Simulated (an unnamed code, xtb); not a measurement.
PBE against PBE0 for GeBr2, multiplicity 1. Each level is taken at its own relaxed geometries (xtb for GFN2-xTB; the unnamed code for the rest; where no basis is named, def2-TZVP; correlated levels with the program's default frozen cores; DFT functionals carry a dispersion term only where D3 is named).

The structure compared is the lowest at PBE0 among those that both levels reach and that pass the checks made (modes over 15 cm⁻¹, clear bonding, no singlet with degenerate open orbitals and, where defined, T1 under 0.022 for singlets or 0.03 for open shells and <S²> within 0.1 of the pure value). Its geometry at PBE:

```xyz
3

Ge     0.0305     0.0165     0.9938
Br     1.0173    -1.5299    -0.5033
Br    -1.0478     1.5133    -0.4906
```
Charge 0, spin multiplicity 1.

```
quantity                               GFN2-xTB    PBE  PBE0    MP2
-------------------------------------  --------  -----  ----  -----
mean Br–Ge bond (Å)                       2.363  2.368   ___  2.322
highest mode (cm⁻¹)                         276    278   ___    305
harmonic zero-point energy (kcal/mol)      0.90   0.92   ___   1.02
```

Problem. Estimate the withheld PBE0 values from the levels shown.

Solution. 
- mean Br–Ge bond (Å), PBE0: 2.342
- highest mode (cm⁻¹), PBE0: 292
- harmonic zero-point energy (kcal/mol), PBE0: 0.97

PBE − PBE0: mean Br–Ge bond (Å) +0.026; highest mode (cm⁻¹) -14; harmonic zero-point energy (kcal/mol) -0.05.

The ab initio and DFT runs are restricted. MP2 started from a stationary point reached with PBE0/def2-TZVP. Only some starts were tried; other isomers or loose complexes may lie lower. Modes are matched by rank, not by symmetry. 

PBE0 is itself an approximate functional, so these are differences between two approximations. Differences are taken before rounding.
Bonds are judged by distance (1.2 times the sum of covalent radii, 1.32 for bridging hydrogen, 1.5 where pieces are held stiffly; atoms across a flat four-ring of two O, N, S or halogen bridges, and doubly bridged s-block atoms, are not joined).
